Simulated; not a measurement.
The numbers below are computed, except where a source is named.
Problem. The mean radii <r> (bohr) of the occupied orbitals of an atom or ion are listed with their occupations. Level of theory: non-relativistic Kohn-Sham, LDA (Slater exchange, Perdew-Wang correlation), spin-unpolarised, spherical densities, point nucleus (a radial shooting solver on a logarithmic mesh with Libxc functionals).

| orbital | occ. | <r> |
|---|---|---|
| 1s | 2 | 0.01466 |
| 2s | 2 | 0.06005 |
| 2p | 5 | 0.05047 |

Name the element and its charge.

Solution. Z = 103, lawrencium, charge +94: Lr94+ in [He] 2s2 2p5. The 1s radius gives Z: for a bare nucleus <r> = 1.5/Z, 0.01456 bohr for Z = 103, and screening makes it slightly larger (0.01466 here). The occupations add up to 9, and the charge is Z minus that.

Run time: the run behind this needed 0.03 s of wall time on one thread (processor not recorded).
